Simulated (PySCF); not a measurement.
Al2Br4Cl2, singlet, geometry from GFN2-xTB (such geometries of metal compounds can be far from the true shape). Base run: DF-R2SCAN/6-31G* (PySCF).

Here is a job for PySCF.
```python
from pyscf import gto, scf, dft

mol = gto.M(
    atom='''
Al    1.575955    0.005173    0.008048
Al   -1.575955   -0.005173   -0.008048
Cl   -0.005018    1.560101   -0.020192
Br    2.609330   -0.000764    2.001339
Br    2.629573    0.017962   -1.974586
Cl    0.005018   -1.560101    0.020192
Br   -2.629798    0.052145    1.973678
Br   -2.609105   -0.069343   -2.000432
''',
    basis='6-31g*',
    charge=0,
    spin=0,
    verbose=4,
)

mf = dft.RKS(mol)
mf.xc = 'r2scan'
mf = mf.density_fit(auxbasis='def2-universal-jkfit')
mf.kernel()
```

Variants of this job, named by their change:

```csv
change,E (Eh),HOMO (eV),HOMO-LUMO gap (eV),core-seconds (rough)
base,-11700.84157,-7.87,6.16,60
functional = blyp; dispersion = d3bj,-11701.13522,-7.24,5.32,40
functional = pbe0; dispersion = d3zero,-11699.32557,-8.80,7.51,30
functional = b3lyp5,-11700.39723,-8.37,7.00,30
functional = b97-1,-11700.32339,-8.51,7.19,30
functional = revpbe,-11699.84896,-7.42,5.47,50
functional = wb97x,[?],[?],[?],30
functional = pw6b95,[?],[?],[?],40
functional = hse06,[?],[?],[?],60
"functional = pw91,pw91",[?],[?],[?],50
functional = pbe0,-11699.31616,-8.80,7.51,30
functional = pbe; dispersion = d4,-11698.84550,-7.47,5.39,40
functional = tpss,-11700.73698,-7.61,5.73,60
```

**Question.** Some entries are withheld; supply them.

**Answer.** 
- functional = wb97x, E (Eh): -11701.12810
- functional = wb97x, HOMO (eV): -11.10
- functional = wb97x, HOMO-LUMO gap (eV): 11.88
- functional = pw6b95, E (Eh): -11706.74031
- functional = pw6b95, HOMO (eV): -8.82
- functional = pw6b95, HOMO-LUMO gap (eV): 7.55
- functional = hse06, E (Eh): -11699.30467
- functional = hse06, HOMO (eV): -8.38
- functional = hse06, HOMO-LUMO gap (eV): 6.73
- functional = pw91,pw91, E (Eh): -11701.53566
- functional = pw91,pw91, HOMO (eV): -7.51
- functional = pw91,pw91, HOMO-LUMO gap (eV): 5.37

Totals shift with the method and basis; they matter in differences.
